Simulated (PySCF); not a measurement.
PySCF input file for Al2(mu-NH2)2(Br)4 (Al2Br4H4N2), SMILES [NH2][Al]([Br])[Br].[NH2][Al]([Br])[Br] (of the two monomers; the molecule is their bridged dimer), neutral, multiplicity 1, TDA-PBE/def2-SVP. The structure is a stationary point at B3LYP-D3(BJ)/def2-SVP. The isomer is the one that the SMILES or the coordinates give; other isomers of the formula were not compared. Other conformers were not sampled.

```python
import numpy as np
from pyscf import gto, scf, dft, tdscf

mol = gto.M(
    atom='''
    Al   -0.00000000    0.00000000    1.40361290
    Al   -0.00000000   -0.00000000   -1.40361290
    N     1.35201941    0.00000000   -0.00000000
    H     1.96238947    0.82176918   -0.00000000
    H     1.96238946   -0.82176918    0.00000000
    Br    0.00000000   -1.98679914    2.50443589
    Br   -0.00000000    1.98679913    2.50443590
    N    -1.35201941   -0.00000000    0.00000000
    H    -1.96238946    0.82176918   -0.00000000
    H    -1.96238947   -0.82176918    0.00000000
    Br    0.00000000   -1.98679913   -2.50443590
    Br   -0.00000000    1.98679914   -2.50443589
    ''',
    basis='def2-SVP',
    charge=0,
    spin=0,
    symmetry=True,
    max_memory=1600,
    verbose=4,
)
mf = dft.RKS(mol, xc='pbe').density_fit(auxbasis='def2-universal-jkfit')
mf.grids.level = 3
mf.conv_tol = 1e-9
mf.max_cycle = 100
mf.kernel()
mf.grids = dft.Grids(mol).set(level=1).build(with_non0tab=True)  # coarser grid for the response kernel
td = tdscf.TDA(mf)
td.singlet = True
td.nstates = 6
td.conv_tol = 1e-4
td.positive_eig_threshold = 1e-6
td.kernel(x0=td.get_init_guess(mf, 11))
td.analyze()
tt = tdscf.TDA(mf)
tt.singlet = False
tt.nstates = 2
tt.conv_tol = 1e-4
tt.positive_eig_threshold = 1e-6
tt.kernel(x0=tt.get_init_guess(mf, 7))
tt.analyze(verbose=3)
```

It prints:

```
PySCF version 2.14.0

[INPUT] verbose = 4
[INPUT] num. atoms = 12
[INPUT] num. electrons = 184
[INPUT] charge = 0
[INPUT] spin (= nelec alpha-beta = 2S) = 0
[INPUT] symmetry True subgroup None
[INPUT] Mole.unit = angstrom
[INPUT] Symbol           X                Y                Z      unit          X                Y                Z       unit  Magmom
[INPUT]  1 Al     0.000000000000   0.000000000000   1.403612900000 AA    0.000000000000   0.000000000000   2.652443965907 Bohr   0.0
[INPUT]  2 Al     0.000000000000   0.000000000000  -1.403612900000 AA    0.000000000000   0.000000000000  -2.652443965907 Bohr   0.0
[INPUT]  3 N      1.352019410000   0.000000000000   0.000000000000 AA    2.554946399996   0.000000000000   0.000000000000 Bohr   0.0
[INPUT]  4 H      1.962389470000   0.821769180000   0.000000000000 AA    3.708378648030   1.552918687808   0.000000000000 Bohr   0.0
[INPUT]  5 H      1.962389460000  -0.821769180000   0.000000000000 AA    3.708378629133  -1.552918687808   0.000000000000 Bohr   0.0
[INPUT]  6 Br     0.000000000000  -1.986799140000   2.504435890000 AA    0.000000000000  -3.754506239121   4.732697928631 Bohr   0.0
[INPUT]  7 Br     0.000000000000   1.986799130000   2.504435900000 AA    0.000000000000   3.754506220224   4.732697947529 Bohr   0.0
[INPUT]  8 N     -1.352019410000   0.000000000000   0.000000000000 AA   -2.554946399996   0.000000000000   0.000000000000 Bohr   0.0
[INPUT]  9 H     -1.962389460000   0.821769180000   0.000000000000 AA   -3.708378629133   1.552918687808   0.000000000000 Bohr   0.0
[INPUT] 10 H     -1.962389470000  -0.821769180000   0.000000000000 AA   -3.708378648030  -1.552918687808   0.000000000000 Bohr   0.0
[INPUT] 11 Br     0.000000000000  -1.986799130000  -2.504435900000 AA    0.000000000000  -3.754506220224  -4.732697947529 Bohr   0.0
[INPUT] 12 Br     0.000000000000   1.986799140000  -2.504435890000 AA    0.000000000000   3.754506239121  -4.732697928631 Bohr   0.0

nuclear repulsion = 1990.90167469561
point group symmetry = D2h
symmetry origin: [2.41352831e-18 0.00000000e+00 0.00000000e+00]
symmetry axis x: [ 1.00000000e+00 -3.19544504e-11 -1.30339834e-20]
symmetry axis y: [-3.19544504e-11 -1.00000000e+00 -9.68843536e-10]
symmetry axis z: [-1.79248794e-20 -9.68843536e-10  1.00000000e+00]
num. orbitals of irrep Ag = 42
num. orbitals of irrep B1g = 18
num. orbitals of irrep B2g = 18
num. orbitals of irrep B3g = 28
num. orbitals of irrep Au = 13
num. orbitals of irrep B1u = 35
num. orbitals of irrep B2u = 33
num. orbitals of irrep B3u = 25
number of shells = 88
number of NR pGTOs = 444
number of NR cGTOs = 212
basis = def2-SVP
ecp = {}


[settings echo left out]
init E= -10886.6842255973
HOMO (B3g) = -0.311215893959905  LUMO (Ag) = -0.0663294269647481  gap/eV = 6.66370
cycle= 1 E= -10890.3178183891  delta_E= -3.63  |g|= 0.65  |ddm|= 3.82
HOMO (B2g) = -0.225515239384779  LUMO (Ag) = -0.0308977214066277  gap/eV = 5.29581
cycle= 2 E= -10890.1956715251  delta_E= 0.122  |g|= 0.958  |ddm|= 1.76
HOMO (B3g) = -0.248999840123704  LUMO (Ag) = -0.040969826280032  gap/eV = 5.66079
cycle= 3 E= -10890.4080613641  delta_E= -0.212  |g|= 0.151  |ddm|= 1.13
HOMO (B3g) = -0.258220990228703  LUMO (Ag) = -0.0386869494320043  gap/eV = 5.97383
cycle= 4 E= -10890.4126057014  delta_E= -0.00454  |g|= 0.0607  |ddm|= 0.258
HOMO (B3g) = -0.256732990791812  LUMO (Ag) = -0.0406344471327591  gap/eV = 5.88034
cycle= 5 E= -10890.4136064567  delta_E= -0.001  |g|= 0.00707  |ddm|= 0.0935
HOMO (B3g) = -0.256264351476243  LUMO (Ag) = -0.04001291869724  gap/eV = 5.88450
cycle= 6 E= -10890.4136184179  delta_E= -1.2e-05  |g|= 0.00338  |ddm|= 0.0138
HOMO (B3g) = -0.256461592592729  LUMO (Ag) = -0.040225423234888  gap/eV = 5.88409
cycle= 7 E= -10890.4136213259  delta_E= -2.91e-06  |g|= 0.000262  |ddm|= 0.00456
HOMO (B3g) = -0.256457965401419  LUMO (Ag) = -0.0402239929866086  gap/eV = 5.88403
cycle= 8 E= -10890.4136213454  delta_E= -1.95e-08  |g|= 3.52e-05  |ddm|= 0.00041
HOMO (B3g) = -0.256457619259967  LUMO (Ag) = -0.0402239405942542  gap/eV = 5.88402
cycle= 9 E= -10890.4136213457  delta_E= -3.31e-10  |g|= 1.21e-05  |ddm|= 6.41e-05
HOMO (B3g) = -0.256458220244249  LUMO (Ag) = -0.0402241018187777  gap/eV = 5.88403
Extra cycle  E= -10890.4136213457  delta_E= 7.28e-12  |g|= 1.09e-05  |ddm|= 3.06e-05
converged SCF energy = -10890.4136213457
tot grids = 62160
Overwritten attributes  positive_eig_threshold  of <class 'pyscf.tdscf.rks.TDA'>


******** <class 'pyscf.tdscf.rks.TDA'> for <class 'pyscf.df.df_jk.DFSymAdaptedRKS'> ********
nstates = 6 singlet
deg_eia_thresh = 1.000e-03
wfnsym = None
conv_tol = 0.0001
eigh lindep = 1e-12
eigh level_shift = 0
eigh max_cycle = 100


Excitation energies (eV)
[5.93927886 6.05602704 6.0631995  6.11384162 6.13654601 6.2593292 ]

** Singlet excitation energies and oscillator strengths **
Excited State   1:  B3g      5.93928 eV    208.75 nm  f=0.0000
      92 -> 93       -0.70330
Excited State   2:  B2u      6.05603 eV    204.73 nm  f=0.0227
      91 -> 93       -0.70055
Excited State   3:  B2g      6.06320 eV    204.49 nm  f=0.0000
      90 -> 93       -0.70603
Excited State   4:  B1g      6.11384 eV    202.79 nm  f=0.0000
      89 -> 93       -0.70584
Excited State   5:   Au      6.13655 eV    202.04 nm  f=0.0000
      88 -> 93       -0.70564
Excited State   6:  B1u      6.25933 eV    198.08 nm  f=0.0939
      87 -> 93       -0.69352
      90 -> 94       -0.11195

** Transition electric dipole moments (AU) **
state          X           Y           Z        Dip. S.      Osc.
  1        -0.0000      0.0000      0.0000      0.0000      0.0000
  2         0.0000     -0.3908     -0.0000      0.1527      0.0227
  3        -0.0000     -0.0000     -0.0000      0.0000      0.0000
  4        -0.0000     -0.0000      0.0000      0.0000      0.0000
  5         0.0000     -0.0000     -0.0000      0.0000      0.0000
  6         0.0000      0.0000     -0.7826      0.6124      0.0939

** Transition velocity dipole moments (imaginary part, AU) **
state          X           Y           Z        Dip. S.      Osc.
  1        -0.0000      0.0000      0.0000      0.0000      0.0000
  2         0.0000     -0.0628     -0.0000      0.0039      0.0118
  3        -0.0000     -0.0000     -0.0000      0.0000      0.0000
  4        -0.0000     -0.0000     -0.0000      0.0000      0.0000
  5        -0.0000     -0.0000      0.0000      0.0000      0.0000
  6         0.0000     -0.0000     -0.1748      0.0306      0.0886

** Transition magnetic dipole moments (imaginary part, AU) **
state          X           Y           Z
  1        -1.0720     -0.0000      0.0000
  2        -0.0000      0.0000      0.0000
  3         0.0000      1.3262      0.0000
  4        -0.0000      0.0000      0.7671
  5         0.0000     -0.0000     -0.0000
  6        -0.0000      0.0000      0.0000


******** <class 'pyscf.tdscf.rks.TDA'> for <class 'pyscf.df.df_jk.DFSymAdaptedRKS'> ********
nstates = 2 triplet
deg_eia_thresh = 1.000e-03
wfnsym = None
conv_tol = 0.0001
eigh lindep = 1e-12
eigh level_shift = 0
eigh max_cycle = 100


Excitation energies (eV)
[5.8138429  5.91777666]

** Triplet excitation energies and oscillator strengths **
Excited State   1:  B3g      5.81384 eV    213.26 nm  f=0.0000
Excited State   2:  B2u      5.91778 eV    209.51 nm  f=0.0000
```

The calculation finished and met its thresholds.

Cost: very roughly 110 core-seconds.
